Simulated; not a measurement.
Geometry (Å), basis def2-TZVPD:
```xyz
3

Si     0.00296    -0.00426     0.93627
Br     1.06312    -1.61260    -0.19796
Br    -1.06430     1.61430    -0.17655
```

Output of a run of the program:

```
WARN dft: RAYON_NUM_THREADS=1 ignored (pool sized by the plan → 1); use --threads N
Functional definition: PBE
integrals: 0.10 GiB planned
1115 factors; their error is unknown
mean field: 0.69 GiB planned
mean field evaluation 1: about -147946.7630 eV, gradient 2.1e1 eV
mean field evaluation 2: about -147944.1649 eV, gradient 3.1e1 eV
mean field evaluation 4: about -147948.1774 eV, gradient 1.4e0 eV
mean field evaluation 8: about -147948.1833 eV, gradient 4.1e-2 eV
mean field evaluation 16: about -147946.1729 eV, gradient 7.5e0 eV
mean field evaluation 32: about -147946.9160 eV, gradient 1.0e0 eV
mean field -147948.18331015 eV, -5436.9954537677 hartree, gradient 3.8e-5 eV, S^2 0.757388; 6 other end points of the search recorded, 0 dependent functions left out
reference -147948.18335614 eV, -5436.9954554577 hartree; 43, 42 occupied and 114, 115 virtual orbitals, 1115 factors
Total energy: -147948.18335614 eV, -5436.9954554577 hartree
```

Question: Write an input that produces this run.

Answer: This is not unique; one that fits is 
Input:
```yaml
crystal:
  periodic: [false, false, false]
  atoms:
    - {symbol: Si, position_ang: [0.00296417, -0.00425740, 0.93626949]}
    - {symbol: Br, position_ang: [1.06311508, -1.61260081, -0.19795821]}
    - {symbol: Br, position_ang: [-1.06430074, 1.61430377, -0.17654958]}
basis:
  gaussian:
    orbitals: def2-TZVPD
hamiltonian:
  xc: {name: PBE}
total_charge: -1
magnetization: {spin_polarized: true, initial_magnetization: 1}
```
